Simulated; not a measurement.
Molecular dynamics of AlClFO

input.yaml

```yaml
crystal:
  periodic: [false, false, false]
  atoms:
    - { symbol: O, position_ang: [1.001898, 0.588022, 1.335361] }
    - { symbol: Al, position_ang: [0.096617, -0.09343, 0.027084] }
    - { symbol: F, position_ang: [0.247154, -1.629301, -0.35458] }
    - { symbol: Cl, position_ang: [-1.291334, 1.083444, -1.010796] }
magnetization:
  spin_polarized: true
  initial_magnetization: 1
basis:
  gaussian: { orbitals: STO-3G }
hamiltonian:
  xc: b3lyp
md:
  timestep: 1.0
  n_steps: 400
  ensemble: nve_milne
  temperature: 500.0
  initial_velocities: maxwell_boltzmann
  seed: 740396
```

Command:

```bash
$ dft run input.yaml --threads 1 --pin off --max-ram 2048MiB --backend cpu --events-out ev --progress --plain --runs-dir out
```

It goes on from the last frame of an earlier run, with new velocities.

Output, in part (step lines, the closing report, with atoms numbered from 0):

```
md step     0: t =     0.00 fs  T =   500.0 K  F+E_penalty+E_count = -23601.57431835 eV  E_kin = 0.129260 eV  conserved = -23601.44505835 eV  (65 SCF iters)
md step     1: t =     1.00 fs  T =   465.5 K  F+E_penalty+E_count = -23601.56530554 eV  E_kin = 0.120335 eV  conserved = -23601.44497031 eV  (34 SCF iters)
md step     2: t =     2.00 fs  T =   433.3 K  F+E_penalty+E_count = -23601.55703457 eV  E_kin = 0.112025 eV  conserved = -23601.44500983 eV  (31 SCF iters)
md step     3: t =     3.00 fs  T =   408.6 K  F+E_penalty+E_count = -23601.55064023 eV  E_kin = 0.105627 eV  conserved = -23601.44501347 eV  (29 SCF iters)
md step     4: t =     4.00 fs  T =   394.1 K  F+E_penalty+E_count = -23601.54689779 eV  E_kin = 0.101886 eV  conserved = -23601.44501193 eV  (32 SCF iters)
md step     5: t =     5.00 fs  T =   390.7 K  F+E_penalty+E_count = -23601.54602674 eV  E_kin = 0.101015 eV  conserved = -23601.44501178 eV  (48 SCF iters)
md step     6: t =     6.00 fs  T =   397.1 K  F+E_penalty+E_count = -23601.54766193 eV  E_kin = 0.102652 eV  conserved = -23601.44500969 eV  (49 SCF iters)
md step     7: t =     7.00 fs  T =   409.8 K  F+E_penalty+E_count = -23601.55095160 eV  E_kin = 0.105939 eV  conserved = -23601.44501277 eV  (30 SCF iters)
[... lines left out ...]
md step   397: t =   397.00 fs  T =   367.6 K  F+E_penalty+E_count = -23601.54003233 eV  E_kin = 0.095020 eV  conserved = -23601.44501218 eV  (30 SCF iters)
md step   398: t =   398.00 fs  T =   402.9 K  F+E_penalty+E_count = -23601.54916584 eV  E_kin = 0.104159 eV  conserved = -23601.44500654 eV  (34 SCF iters)
md step   399: t =   399.00 fs  T =   436.1 K  F+E_penalty+E_count = -23601.55775073 eV  E_kin = 0.112741 eV  conserved = -23601.44500997 eV  (34 SCF iters)
md step   400: t =   400.00 fs  T =   462.7 K  F+E_penalty+E_count = -23601.56463229 eV  E_kin = 0.119621 eV  conserved = -23601.44501177 eV  (43 SCF iters)
Total energy: -23601.56475969 eV, -867.3415072033 hartree
Atom 0 at     0.933995     0.644446     1.275673 Å, force     0.060208    -0.175598    -0.104825 eV/Å
Atom 1 at     0.087115    -0.132174    -0.023466 Å, force     0.284092     0.683837     0.786498 eV/Å
Atom 2 at     0.243639    -1.700905    -0.332080 Å, force     0.058708    -0.724974    -0.259008 eV/Å
Atom 3 at    -1.251572     1.125842    -0.957442 Å, force    -0.403008     0.216735    -0.422665 eV/Å
Dipole moment:     0.316075    -0.382836     0.117551 e Å
```

The steps, from the saved trajectory:

| time (fs) | T (K) | potential energy less start (eV) | conserved less start (meV/atom) |
| --- | --- | --- | --- |
| 0.0 | 500 | 0.000 | 0.00 |
| 13.0 | 411 | 0.023 | 0.01 |
| 26.0 | 407 | 0.024 | 0.01 |
| 39.0 | 165 | 0.087 | 0.01 |
| 52.0 | 166 | 0.087 | 0.01 |
| 65.0 | 253 | 0.064 | 0.01 |
| 78.0 | 375 | 0.032 | 0.01 |
| 91.0 | 573 | -0.019 | 0.01 |
| 104.0 | 216 | 0.073 | 0.01 |
| 117.0 | 291 | 0.054 | 0.01 |
| 130.0 | 279 | 0.057 | 0.01 |
| 143.0 | 217 | 0.073 | 0.01 |
| 156.0 | 387 | 0.029 | 0.01 |
| 169.0 | 259 | 0.062 | 0.01 |
| 182.0 | 353 | 0.038 | 0.01 |
| 195.0 | 292 | 0.054 | 0.01 |
| 208.0 | 382 | 0.031 | 0.01 |
| 221.0 | 351 | 0.039 | 0.01 |
| 234.0 | 150 | 0.091 | 0.01 |
| 247.0 | 401 | 0.026 | 0.01 |
| 260.0 | 194 | 0.079 | 0.01 |
| 273.0 | 349 | 0.039 | 0.01 |
| 286.0 | 419 | 0.021 | 0.01 |
| 299.0 | 218 | 0.073 | 0.01 |
| 312.0 | 376 | 0.032 | 0.01 |
| 325.0 | 278 | 0.057 | 0.01 |
| 338.0 | 351 | 0.039 | 0.01 |
| 351.0 | 191 | 0.080 | 0.01 |
| 364.0 | 237 | 0.068 | 0.01 |
| 377.0 | 462 | 0.010 | 0.01 |
| 390.0 | 330 | 0.044 | 0.01 |

The run went to its last step. The conserved energy stayed within 0.022 meV per atom of its start (net change 0.012 meV per atom), so the integration is sound. A run of 0.4 ps of so small a system gives no equilibrium averages. Limits of this set-up: minimal basis.

The same pairs are bonded in the first frame and the last. Pairs count as bonded within 1.25 times the sum of covalent radii (0.12 Å more for H–H).

Last frame:

```xyz
4
Properties=species:S:1:pos:R:3
O 0.934 0.644 1.276
Al 0.087 -0.132 -0.024
F 0.244 -1.701 -0.332
Cl -1.252 1.126 -0.957
```

The run took 8.3 min on 1 thread of Intel(R) Xeon(R) Platinum 8488C (Sapphire Rapids), on a shared host, peak memory 0.13 GiB.
